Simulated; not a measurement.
All-electron atom: Rf II in [Rn] 5f14 6d1 7s2 (the NIST ground configuration).

Method: scalar-relativistic Kohn-Sham, r2SCAN, spin-polarised, spherical densities, finite nucleus; open shells are filled with parallel spins first (spin-orbit coupling, left out, can overturn this in heavy ions); meta-GGA in the generalised Kohn-Sham scheme; Fermi nuclear charge, rms radius 5.95 fm (estimated from 0.836 A^(1/3) + 0.57 fm); computed with a radial shooting solver on a logarithmic mesh with Libxc functionals.

Energy parts (Ry):
part                        energy
total                  -76930.8478
kinetic                 96227.4398
electron-nucleus      -199977.5282
Hartree                 28003.8760
exchange-correlation    -1184.6353

Orbitals (lengths in bohr, moments of r in powers of bohr; <r^-3> diverges for s and p1/2; r(max) is where P^2 peaks):
| orbital | occ. | eigenvalue (Ry) | r(max) | <r^4> | <r^-3> | <1/r> |
|---|---|---|---|---|---|---|
| 1s down | 1 | -11599.35 | 0.006350 | 9.869e-08 | - | 156.3 |
| 1s up | 1 | -11599.35 | 0.006350 | 9.869e-08 | - | 156.3 |
| 2s up | 1 | -2282.920 | 0.03946 | 0.00001262 | - | 36.95 |
| 2s down | 1 | -2282.919 | 0.03946 | 0.00001262 | - | 36.95 |
| 2p up | 3 | -1798.713 | 0.03520 | 0.00001339 | 81720 | 28.36 |
| 2p down | 3 | -1798.711 | 0.03520 | 0.00001339 | 81720 | 28.36 |
| 3s down | 1 | -600.0114 | 0.1129 | 0.0004442 | - | 13.41 |
| 3s up | 1 | -600.0111 | 0.1129 | 0.0004442 | - | 13.41 |
| 3p down | 3 | -468.8326 | 0.1190 | 0.0005949 | 20870 | 11.06 |
| 3p up | 3 | -468.8323 | 0.1190 | 0.0005949 | 20870 | 11.06 |
| 3d up | 5 | -375.9741 | 0.09809 | 0.0004709 | 2027 | 10.07 |
| 3d down | 5 | -375.9735 | 0.09809 | 0.0004709 | 2027 | 10.07 |
| 4s up | 1 | -164.6534 | 0.2502 | 0.008461 | - | 5.873 |
| 4s down | 1 | -164.6525 | 0.2502 | 0.008461 | - | 5.873 |
| 4p up | 3 | -121.9490 | 0.2737 | 0.01269 | 5852 | 4.971 |
| 4p down | 3 | -121.9484 | 0.2737 | 0.01269 | 5852 | 4.971 |
| 4d up | 5 | -86.38179 | 0.2762 | 0.01554 | 530.7 | 4.470 |
| 4d down | 5 | -86.38090 | 0.2762 | 0.01554 | 530.7 | 4.470 |
| 4f up | 7 | -51.41325 | 0.2353 | 0.01516 | 123.2 | 4.122 |
| 4f down | 7 | -51.41248 | 0.2353 | 0.01516 | 123.2 | 4.122 |
| 5s up | 1 | -39.54164 | 0.5064 | 0.1342 | - | 2.726 |
| 5s down | 1 | -39.53892 | 0.5064 | 0.1342 | - | 2.726 |
| 5p up | 3 | -25.77776 | 0.5701 | 0.2324 | 1540 | 2.294 |
| 5p down | 3 | -25.77605 | 0.5701 | 0.2324 | 1539 | 2.293 |
| 5d up | 5 | -13.32968 | 0.6317 | 0.4333 | 119.6 | 1.939 |
| 5d down | 5 | -13.32878 | 0.6318 | 0.4330 | 119.6 | 1.939 |
| 6s up | 1 | -6.41913 | 1.050 | 3.096 | - | 1.169 |
| 6s down | 1 | -6.40527 | 1.049 | 3.056 | - | 1.172 |
| 6p up | 3 | -3.16215 | 1.282 | 8.638 | 240.3 | 0.8902 |
| 6p down | 3 | -3.12388 | 1.278 | 8.468 | 244.1 | 0.8955 |
| 5f up | 7 | -1.94491 | 0.7401 | 2.280 | 16.40 | 1.409 |
| 5f down | 7 | -1.93658 | 0.7399 | 2.212 | 16.48 | 1.413 |
| 7s up | 1 | -0.94555 | 2.659 | 154.0 | - | 0.4152 |
| 7s down | 1 | -0.90102 | 2.694 | 168.6 | - | 0.4057 |
| 6d up | 1 | -0.71076 | 1.866 | 85.52 | 7.488 | 0.5283 |
| 6d down | 0 | -0.64924 | 1.858 | 89.04 | 7.525 | 0.5271 |

The highest occupied level is 6d up at -9.670 eV. The electron density at the nucleus is 1.95e+07 e/bohr^3 (large components only). Spin moment in Bohr magnetons: 1.

Cost: the calculation behind this needed 0.44 s (wall time) on one thread (processor not recorded).
